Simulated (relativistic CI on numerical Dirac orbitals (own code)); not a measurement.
# Magnetism of Es3+, 5f10, in a crystal field

Calculated by Dirac-Coulomb-Breit CI, KLI orbitals optimised for each configuration, model QED (radiative potential, 1s self-energy scaled to tabulated hydrogen-like ionisation energies), valence Slater integrals scaled by 0.75, one configuration in a parametric crystal field (own radial code).

Field parameters in Wybourne normalisation; cubic f-shell fields have B⁴₄ = √(5/14) B⁴₀ and B⁶₄ = −√(7/2) B⁶₀. The field is a parameter set, without covalency.

S is read from ⟨S²⟩ = S(S + 1).

Powder χT (cm³ K mol⁻¹) by Van Vleck's formula, with temperature-independent terms:

```csv
Field,2 K,5 K,10 K,20 K,50 K,100 K,200 K,300 K
"C2v, B20 = 1040, B22 = 990, B40 = 1610, B42 = -800, B44 = 820, B60 = 1480, B62 = -140, B64 = -1480, B66 = 450 cm⁻¹",0.837,2.09,4.14,7.21,10.2,11.3,12.3,12.7
"C2v, B20 = -1500, B22 = -270, B40 = -270, B42 = -1110, B44 = -1270, B60 = -270, B62 = 860, B64 = -1340, B66 = -790 cm⁻¹",7.06,8.37,8.83,9.37,10.5,11.4,12.3,12.7
"D4h, B20 = 5330, B40 = 1240, B44 = 1740, B60 = 180, B64 = -20 cm⁻¹",11.8,11.8,11.9,11.9,12.1,12.5,12.9,13.1
"Oh, B40 = -1750, B60 = 450 cm⁻¹",4.31,8.66,10.8,11.6,12.1,12.5,12.9,13.1
"Oh, B40 = -3660, B60 = 1870 cm⁻¹",8.29,9.26,9.45,9.63,10.3,11.1,11.9,12.3
"Oh, B40 = 6050, B60 = 350 cm⁻¹",5.82,9.68,11.1,11.6,11.9,12.1,12.5,12.8
```

Q: For C2v, B20 = 1040, B22 = 990, B40 = 1610, B42 = -800, B44 = 820, B60 = 1480, B62 = -140, B64 = -1480, B66 = 450 cm⁻¹: what effective moment follows at 300 K?

A: μ_eff = √(8χT) = 10.08 μB. The LS value g√(J(J + 1)) of the free ion's ⁵I8 level is 10.61 μB. The level holds only 73 % of that term, so intermediate coupling accounts for much of any difference.
